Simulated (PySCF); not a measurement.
A series of related molecules.

All values: PBE0/pcSseg-1 (PySCF) at GFN2-xTB geometries, gas phase, one conformer each.

(1) Rank by the highest Hirshfeld charge on any atom, highest value first.
A. `CN(C)c1cpcpc1`
B. `CC(C)C1=CP=CP=C1`
C. `Fc1cpcpc1`

(2) Rank by LUMO energy, highest first.
A. `COc1cpcpc1`
B. `CN(c1cpcpc1)C`
C. `Fc1cpcpc1`

Answers

(1) C (+0.131 e), B (+0.104 e), A (+0.093 e).

(2) B (-1.71 eV), A (-2.01 eV), C (-2.41 eV).

All values together:

```csv
SMILES,formula,μ (D),HOMO (eV),LUMO (eV),lowest IAO charge (e),highest IAO charge (e),lowest Hirshfeld charge (e),highest Hirshfeld charge (e)
CC(C)c1cpcpc1,C7H10P2,2.14,-7.28,-1.97,-0.639 (C),+0.417 (P),-0.176 (C),+0.104 (P)
Fc1cpcpc1,C4H3FP2,0.33,-7.69,-2.41,-0.647 (C),+0.447 (P),-0.177 (C),+0.131 (P)
c1cpcpc1,C4H4P2,1.47,-7.41,-2.10,-0.632 (C),+0.417 (P),-0.171 (C),+0.111 (P)
CN(C)c1cpcpc1,C6H9NP2,4.20,-6.09,-1.71,-0.675 (C),+0.425 (P),-0.197 (C),+0.093 (P)
COc1cpcpc1,C5H6OP2,2.60,-7.11,-2.01,-0.658 (C),+0.435 (P),-0.186 (C),+0.112 (P)
```

Conformers: `[CH3:1][CH:2]([CH3:3])[c:4]1[cH:5][p:6][cH:7][p:8][cH:9]1` with C1–C2–C4–C5 -61°; `[CH3:1][O:2][c:3]1[cH:4][p:5][cH:6][p:7][cH:8]1` with C1–O2–C3–C4 -1°.

Timing: 5 timed runs behind this (PBE0/pcSseg-1 NMR shielding; inputs of 10 to 19 atoms) took 9.5 to 43 s of wall time each (median 24 s), on one thread of Arm Neoverse V2 or Intel Xeon 6975P-C (where recorded). Some hosts were shared with other jobs, which can slow a run.
